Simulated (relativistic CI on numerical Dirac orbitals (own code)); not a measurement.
**Level scheme of Rn IX**

Computed by Dirac-Coulomb-Breit CI, orbitals from a KLI potential per configuration, model QED, unscaled Slater integrals (own radial code, finite nucleus).

Configurations in the expansion (outside the closed core [Kr] 4d10 4f14 5s2): 5p⁶5d¹⁰, 5p⁶5d⁹6s, 5p⁶5d⁹5f, 5p⁶5d⁹6p, 5p⁶5d⁹5g, 5p⁶5d⁹6d, 5p⁶5d⁹7s, 5p⁵5d¹⁰5f, 5p⁶5d⁹7p, 5p⁶5d⁹6f. Double excitations out of closed p, d and f shells are left out; levels of such configurations are missing from the list, as are those of other unlisted configurations, and high levels can miss mixing partners.

```
No.  Configuration  Term  J  E (cm⁻¹)    %  Next component (%)        jj configuration (%)
  1        5p⁶5d¹⁰    ¹S  0         0  100                                    closed (100)
  2       5p⁶5d⁹6s    ³D  3    285654  100                                5d5/2^5 6s (100)
  3       5p⁶5d⁹6s    ³D  2    291572   55               45 ¹D             5d5/2^5 6s (98)
  4       5p⁶5d⁹6s    ³D  1    322734  100                        5d3/2^3 5d5/2^6 6s (100)
  5       5p⁶5d⁹6s    ¹D  2    327669   55               45 ³D     5d3/2^3 5d5/2^6 6s (98)
  6       5p⁶5d⁹6p   ³P°  2    412047   62              27 ³D°          5d5/2^5 6p1/2 (98)
  7       5p⁶5d⁹6p   ³F°  3    415417   49              33 ¹F°          5d5/2^5 6p1/2 (99)
  8       5p⁶5d⁹6p   ³F°  2    449616   82               9 ¹D°  5d3/2^3 5d5/2^6 6p1/2 (97)
  9       5p⁶5d⁹6p   ³D°  1    455684   45              41 ³P°  5d3/2^3 5d5/2^6 6p1/2 (90)
 10       5p⁶5d⁹6p   ³F°  4    468484  100                             5d5/2^5 6p3/2 (100)
 11       5p⁶5d⁹6p   ¹D°  2    473820   57              29 ³P°          5d5/2^5 6p3/2 (96)
 12       5p⁶5d⁹6p   ¹P°  1    474913   73              26 ³P°          5d5/2^5 6p3/2 (88)
 13       5p⁶5d⁹6p   ³D°  3    478492   73              26 ¹F°         5d5/2^5 6p3/2 (100)
 14       5p⁶5d⁹6p   ³P°  0    499309   99      1 5p⁶5d⁹5f ³P°  5d3/2^3 5d5/2^6 6p3/2 (99)
 15       5p⁶5d⁹6p   ³F°  3    508717   50              41 ¹F°  5d3/2^3 5d5/2^6 6p3/2 (99)
 16       5p⁶5d⁹6p   ³D°  1    509680   55              33 ³P°  5d3/2^3 5d5/2^6 6p3/2 (95)
 17       5p⁶5d⁹6p   ³D°  2    514334   56              24 ¹D°  5d3/2^3 5d5/2^6 6p3/2 (99)
 18       5p⁶5d⁹5f   ³P°  0    557765   99      1 5p⁶5d⁹6p ³P°          5d5/2^5 5f5/2 (99)
 19       5p⁶5d⁹5f   ³P°  1    562080   91               9 ³D°          5d5/2^5 5f5/2 (77)
 20       5p⁶5d⁹5f   ³P°  2    569695   69              21 ³D°          5d5/2^5 5f7/2 (65)
 21       5p⁶5d⁹5f   ³H°  6    573359  100                             5d5/2^5 5f7/2 (100)
 22       5p⁶5d⁹5f   ³H°  5    575869   64              35 ¹H°          5d5/2^5 5f5/2 (98)
 23       5p⁶5d⁹5f   ¹D°  2    581880   39              38 ³F°          5d5/2^5 5f5/2 (72)
 24       5p⁶5d⁹5f   ³F°  3    582587   49              46 ³D°          5d5/2^5 5f5/2 (67)
 25       5p⁶5d⁹5f   ³F°  4    585065   70              26 ³G°          5d5/2^5 5f7/2 (53)
 26       5p⁶5d⁹5f   ¹G°  4    586792   45              28 ³H°          5d5/2^5 5f5/2 (49)
 27       5p⁶5d⁹5f   ³G°  5    589998   75              22 ¹H°          5d5/2^5 5f7/2 (98)
 28       5p⁶5d⁹5f   ¹F°  3    593969   38              27 ³D°          5d5/2^5 5f7/2 (63)
 29       5p⁶5d⁹5f   ³D°  1    597533   90               8 ³P°  5d3/2^3 5d5/2^6 5f5/2 (42)
 30       5p⁶5d⁹5f   ³D°  2    609318   38              31 ¹D°  5d3/2^3 5d5/2^6 5f7/2 (80)
 31       5p⁶5d⁹5f   ³H°  4    612042   68              19 ¹G°  5d3/2^3 5d5/2^6 5f5/2 (91)
 32       5p⁶5d⁹5f   ¹H°  5    617608   44              33 ³H°  5d3/2^3 5d5/2^6 5f7/2 (97)
 33       5p⁶5d⁹5f   ³F°  2    618560   61              20 ¹D°  5d3/2^3 5d5/2^6 5f5/2 (88)
 34       5p⁶5d⁹5f   ³G°  3    623673   40              36 ³F°  5d3/2^3 5d5/2^6 5f7/2 (81)
 35       5p⁶5d⁹5f   ³G°  4    626905   47              35 ¹G°  5d3/2^3 5d5/2^6 5f7/2 (96)
 36       5p⁶5d⁹5f   ¹F°  3    630827   56              34 ³G°  5d3/2^3 5d5/2^6 5f5/2 (82)
 37       5p⁶5d⁹6d    ³S  1    640003   63               34 ³P          5d5/2^5 6d3/2 (85)
 38       5p⁶5d⁹6d    ³G  4    646149   53               43 ¹G          5d5/2^5 6d3/2 (99)
 39       5p⁶5d⁹6d    ³D  2    648184   47               42 ³P          5d5/2^5 6d3/2 (94)
 40       5p⁶5d⁹6d    ³F  3    651112   45               31 ³D          5d5/2^5 6d3/2 (97)
 41       5p⁶5d⁹6d    ¹P  1    652770   56               24 ³D          5d5/2^5 6d5/2 (86)
 42       5p⁶5d⁹6d    ³G  5    653282  100                             5d5/2^5 6d5/2 (100)
 43       5p⁶5d⁹6d    ³D  3    658438   52               40 ¹F          5d5/2^5 6d5/2 (97)
 44       5p⁶5d⁹6d    ¹D  2    658863   51               33 ³P          5d5/2^5 6d5/2 (94)
 45       5p⁶5d⁹6d    ³F  4    660431   82               17 ¹G          5d5/2^5 6d5/2 (98)
```

Energies count from the lowest computed level; ° marks odd parity. Filled j subshells are mostly left out of the jj labels.

The mean weight of the leading LS term, summed over parents, in these 45 levels is 65 %, and that of the leading jj configuration (from the same eigenvectors) 89 %, so jj coupling describes them better and the LS labels are nominal.

At this charge configurations can still be misplaced by up to about 7 % of their energy. Levels and lines within the n = 5 or 6 shells can be off by up to 10 % or somewhat more, and those that change n by about 2 %, since core polarisation is missing. Levels that differ in their count of f electrons can be misplaced by several ten thousand cm⁻¹, since the correlation energy of f electrons is missing or only estimated; rates across such gaps can be off by orders of magnitude.

LS names give the leading component of a level, which can be under half, so a name can repeat, a term be missing and a line seem to break the LS rules.

The run behind this needed 0.81 s of wall time on one thread of Intel Xeon 6975P-C (Granite Rapids). The host was shared with other jobs.
